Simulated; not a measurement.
Question: Excited configurations of the neptunium ion Np+: one electron is placed in a higher orbital outside [Rn] 5f5. The ground configuration is [Rn] 5f4 6d1 7s1. All-electron calculation, scalar-relativistic Kohn-Sham, PBE, spin-polarised, spherical densities, point nucleus; open shells are filled with parallel spins first (spin-orbit coupling, left out, can overturn this in heavy ions). Program: a radial shooting solver on a logarithmic mesh with Libxc functionals. Excitation = E - E(ground); binding = E(ion) - E, where the ion is the core of charge +2; n* = 2/sqrt(2 binding) in atomic units, and the quantum defect is n - n*.

| outer orbital | excitation (eV) | binding (eV) | n* | quantum defect | eigenvalue (eV) | <r> (bohr) |
|---|---|---|---|---|---|---|
| 6d | 0.077 | 9.985 | 2.335 | 3.665 | -6.654 | 3.130 |
| 6f | 6.450 | 3.612 | 3.882 | 2.118 | -2.606 | 8.615 |
| 7p | 2.083 | 7.979 | 2.612 | 4.388 | -6.092 | 5.029 |
| 7d | 5.364 | 4.698 | 3.403 | 3.597 | -3.598 | 7.788 |
| 7f | 7.613 | 2.450 | 4.713 | 2.287 | -1.865 | 14.67 |

Estimate the row for 7s.

Answer: excitation (eV) -1.848; binding (eV) 11.911; n* 2.138; quantum defect 4.862; eigenvalue (eV) -9.245; <r> (bohr) 3.770. The Delta-SCF ionisation energy is 10.063 eV (NIST Atomic Spectra Database: 11.5 eV, semi-empirical). Self-interaction in the functional shifts the binding energies and quantum defects, so they are the method's values and not measured ones. Open shells are spherical and high-spin; term and fine-structure splittings are not resolved. Spin-orbit splitting is averaged out at the scalar-relativistic level. A negative excitation energy means that this level of theory puts the configuration below the NIST ground configuration.

Timing: 8 timed runs behind this needed 0.39 to 0.51 s of wall time each (median 0.43 s), on one thread (processor not recorded).
